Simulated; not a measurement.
A set of 12 reactions (substitution), with CCSD(T)/CBS values in kJ/mol:

```csv
reaction,ΔE
`C[Si@H]1[SiH2][C@H]1Cl` + H–F → `C[Si@H]1[SiH2][C@H]1F` + HCl,51.5
`BC(=O)CO` + H₂S → `O=C(S)CO` + BH₃,14.3
`Cc1ccc(N(C)C)cc1` + H–F → `Cc1ccc(F)cc1` + `CNC`,40.8
`O=CC[SiH2]O` + HCl → `O=CCCl` + `O[SiH3]`,88.0
`CC(C)C(C)C` + `[OH][Al]([OH])[Br]` → `C[O][Al]([OH])[Br]` + `CCC(C)C`,62.2
`[CH3][GaH][BH]CO` + `N=CF` → `OC/N=C\F` + `[BH2][GaH][CH3]`,56.2
`[SiH3][C@H]1O[C@@H]1I` + H–F → `F[C@H]1O[C@H]1[SiH3]` + HI,19.3
`CC[O][Ga]([F])[Cl]` + `[NH2][SbH2]` → `CC[NH][SbH2]` + `[OH][Ga]([F])[Cl]`,-19.6
`CC1OB1N` + H–F → `NB1OC1F` + CH₄,30.2
`CCCCCCCCCCO` + H₂S → `CCCCCCCCCCS` + H₂O,-40.7
`CC([SiH3])CO` + HI → `CC([SiH3])I` + CH₃OH,1.2
`CCCC(C)O` + `[OH][AlH2]` → `CC(O)[O][AlH2]` + `CCC`,15.8
```

Calculated with an electronic-structure code (gas phase, PBE0-D4/def2-TZVP geometries, no zero-point term in ΔE). CCSD(T)/CBS is the MP2 limit (def2-TZVPP, def2-QZVPP) plus CCSD(T) − MP2 in def2-TZVPP, frozen cores. This one scheme is used for every species. DFT in def2-TZVPP. B3LYP here is the variant with VWN-RPA as its local correlation; programs differ in this. def2 core potentials past Kr. For Br, Ga, I, Sb outer-core shells are correlated without core-valence functions, which leaves a few kJ/mol of doubt a bond. Scalar relativity is left out up to krypton. One conformer a species, not always the lowest. Close contacts that the SMILES don't draw, and that count in the energies: H···Si 1.62 Å in `C[Si@H]1[SiH2][C@H]1Cl`; H···Si 1.62 Å in `C[Si@H]1[SiH2][C@H]1F`; O···B 1.73 Å in `BC(=O)CO`; O···Ga 2.46 Å in `[CH3][GaH][BH]CO`.

**Question.** Give the mean, mean absolute and largest difference (level minus CCSD(T)/CBS, kJ/mol) for: r2SCAN-D4, PBE0-D4, ωB97X-V, ωB97M-V, PBE0, B3LYP, HF/def2-TZVPP, MP2/def2-TZVPP, SCS-MP2/def2-TZVPP, CCSD(T)/def2-TZVPP, HF/def2-QZVPP, SCS-MP2/def2-QZVPP, MP2/CBS(def2), CCSD/CBS(def2). (Estimate.)

**Answer.** The program gave:
```
             level   mean  mean absolute  largest
         r2SCAN-D4   -5.1            9.4    -18.9
           PBE0-D4   -2.8            6.0    -14.2
           ωB97X-V   -5.7           10.5    -24.7
           ωB97M-V   -3.4            9.0    -21.4
              PBE0   -6.0            8.7    -19.2
             B3LYP  -11.6           14.7    -29.8
     HF/def2-TZVPP  -16.5           21.3    -44.1
    MP2/def2-TZVPP    3.0            4.4     13.8
SCS-MP2/def2-TZVPP   -2.0            2.7     -5.3
CCSD(T)/def2-TZVPP   -0.9            4.2    -10.1
     HF/def2-QZVPP  -16.6           21.0    -44.0
SCS-MP2/def2-QZVPP   -1.4            2.5     -5.4
     MP2/CBS(def2)    3.9            8.4     17.0
    CCSD/CBS(def2)   -1.5            2.2     -6.5
```

The largest T1 diagnostic in the set is 0.015, for `O=C(S)CO` (customary mark 0.02).

CCSD(T)/CBS is a level of theory with its own doubt, and the functionals carry their triple-zeta basis error, so these figures describe this set and don't rank the functionals.

Wall times of runs on species here (2 to 33 atoms): PBE0-D4/def2-TZVPP single point (42 runs), 0.15 to 21 s each on 2 to 11 threads, plus one NVIDIA H100 GPU for 9 of the runs; CCSD(T)/def2-QZVPP single point (11 runs), 0.75 s to 5.7 min each on 2 threads, plus one NVIDIA H100 GPU for one of the runs; wB97X-V/def2-TZVPP single point (42 runs), 0.4 to 19 s each on 2 to 11 threads, plus one NVIDIA H100 GPU for 9 of the runs; wB97M-V/def2-TZVPP single point (42 runs), 0.55 to 20 s each on 2 to 11 threads, plus one NVIDIA H100 GPU for 9 of the runs; PBE0-D4/def2-TZVP relaxation (42 runs), 0.6 to 57 s each on 2 to 11 threads, plus one NVIDIA H100 GPU for 9 of the runs; PBE0-D4/def2-TZVP vibrational analysis (26 runs), 0.8 s to 3.6 min each on 2 to 4 threads, plus one NVIDIA H100 GPU for 2 of the runs. They ran on various AMD EPYC, Arm Neoverse and Intel Xeon processors (where recorded). Some hosts and some GPUs were shared with other jobs. The program was a development build.
